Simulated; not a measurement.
`BC(F)BC` + `C=[N][GeH3]` → `C=NBC` + `B[CH](F)[GeH3]`  (redistribution)

Gas-phase electronic energies from the program, PBE0-D4/def2-TZVP geometries. CCSD(T)/CBS adds triple-zeta CCSD(T) − MP2 to the extrapolated MP2 energy (def2 sets, frozen cores). For Ge outer-core shells are correlated without core-valence functions, which leaves a few kJ/mol of doubt a bond. Scalar relativity is left out up to krypton. One conformer a species, not always the lowest.

| species | CCSD(T)/def2-TZVPP energy (Eh) |
| --- | --- |
| `BC(F)BC` | -229.55000 |
| `C=[N][GeH3]` | -2171.28043 |
| `C=NBC` | -159.13534 |
| `B[CH](F)[GeH3]` | -2241.72699 |

Work out ΔE.

ΔE = (-159.13534) + (-2241.72699) − (-229.55000) − (-2171.28043) = -0.03190 Eh = -83.8 kJ/mol. CCSD(T)/CBS gives -84.4 kJ/mol.

Largest T1 diagnostic among the species: 0.014.

In def2-TZVPP, CCSD(T) changes the Hartree–Fock value by −29.6 kJ/mol (the triples alone add −4.5 kJ/mol) and MP2 changes it by −30.4 kJ/mol. From PBE to PBE0 (25 % exact exchange), in def2-TZVPP and without D4, ΔE moves by +10.9 kJ/mol.

Wall-clock times of runs on species here (8 to 12 atoms): PBE0-D4/def2-TZVPP single point (4 runs), 1.4 to 2.9 s each on 2 to 4 threads; PBE0-D4/def2-TZVP vibrational analysis (2 runs), 61 s to 1.8 min each on 2 threads. They ran on various Arm Neoverse and Intel Xeon processors. The hosts were shared, and the program was a development build.
